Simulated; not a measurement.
Correlation energies from several functionals, in hartree. Species: As4+ [Ar] 3d10 4s1; Og [Rn] 5f14 6d10 7s2 7p6. Method: non-relativistic Kohn-Sham, PBE, spin-polarised, spherical densities, point nucleus; computed with a radial shooting solver on a logarithmic mesh with Libxc functionals. Every spin shell is full or empty, so the densities are truly spherical. Functionals are evaluated on that one density, not self-consistently.

functional,As4+,Og
PW92,-2.7568,-12.886
VWN5,-2.7701,-12.934
Chachiyo,-2.7180,-12.761
PBE,-1.4458,-7.8584
PBEsol,-1.6534,-8.7232
LYP,-1.4516,-6.5808
P86,-1.6405,-8.7845
PW91,-1.5754,-8.3903
AM05,-2.5469,-12.236
TPSS,-1.4474,-7.8527
revTPSS,-1.4662,-7.9072
B95,-1.7592,-9.8547

Run times: of two timed runs behind this, the shorter took 0.24 s of wall time and the longer 0.54 s, on one thread (processor not recorded).
